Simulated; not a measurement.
Reaction (ligand exchange at the In–C bond): `C[O][In]([CH3])[Cl]` + HBr → `C[O][In]([Cl])[Br]` + CH₄

Calculated with an electronic-structure code (gas phase, PBE0-D4/def2-TZVP geometries, no zero-point term in ΔE). CCSD(T)/CBS adds triple-zeta CCSD(T) − MP2 to the extrapolated MP2 energy (def2 sets, frozen cores). This one scheme is used for every species. DFT in def2-TZVPP. def2 core potentials past Kr. For Br, In outer-core shells are correlated without core-valence functions, which leaves a few kJ/mol of doubt a bond. Scalar relativity is left out up to krypton. One conformer a species, not always the lowest.

| level | ΔE (kcal/mol) |
| --- | --- |
| PBE | -30.5 |
| SCS-MP2/def2-QZVPP | -31.8 |

(1) What does CCSD(T)/CBS give? (Estimate.)

Largest T1 diagnostic among the species: 0.014.

Answers

(1) The calculation gave: -31.7 kcal/mol. The listed levels differ from it by 1.2, -0.1 kcal/mol.

From PBE to PBE0 (25 % exact exchange), in def2-TZVPP and without D4, ΔE moves by −1.3 kcal/mol. In def2-TZVPP, CCSD(T) changes the Hartree–Fock value by +7.2 kcal/mol (the triples alone add +0.4 kcal/mol) and MP2 changes it by +7.0 kcal/mol.

CCSD(T)/CBS has its own doubt, a few kJ/mol and more with outer-core shells, so smaller differences from it don't rank the levels.

Wall times of runs on species here (2 to 11 atoms): PBE0-D4/def2-TZVPP single point (4 runs), 0.25 to 8 s each on 2 to 4 threads; PBE0-D4/def2-TZVP relaxation (4 runs), 0.85 s to 2.4 min each on 2 to 4 threads, plus one NVIDIA H100 GPU for one of the runs. They ran on AMD EPYC 7R13 or Arm Neoverse V2 (where recorded). Some hosts and some GPUs were shared with other jobs. The program was a development build.
